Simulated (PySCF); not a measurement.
BrCl2FSi. Atoms are numbered in the order given.

```xyz
5

F     -0.6733    -1.8785     0.0000
Si    -0.4662    -0.2859     0.0000
Cl    -1.3447     0.4697    -1.6610
Cl    -1.3447     0.4697     1.6610
Br     1.6659     0.1411     0.0000
```
Charge 0, spin multiplicity 1.

The structure is a stationary point at ωB97X-D3(BJ)/def2-SVP.

These are M06-2X/def2-TZVP (PySCF) values and carry that method's errors.

Atomic charges (e):

```csv
atom,IAO,meta-Löwdin
F1,-0.53,-0.50
Si2,1.30,1.20
Cl3,-0.28,-0.25
Cl4,-0.28,-0.25
Br5,-0.21,-0.20
```

Computed Mayer and Wiberg (Löwdin basis) orders of the bonds:
```json
[
 {"bond": "F1–Si2", "Mayer": "1.12", "Wiberg": "1.72"},
 {"bond": "Si2–Cl3", "Mayer": "1.26", "Wiberg": "1.90"},
 {"bond": "Si2–Cl4", "Mayer": "1.26", "Wiberg": "1.90"},
 {"bond": "Si2–Br5", "Mayer": "1.25", "Wiberg": "1.87"}
]
```
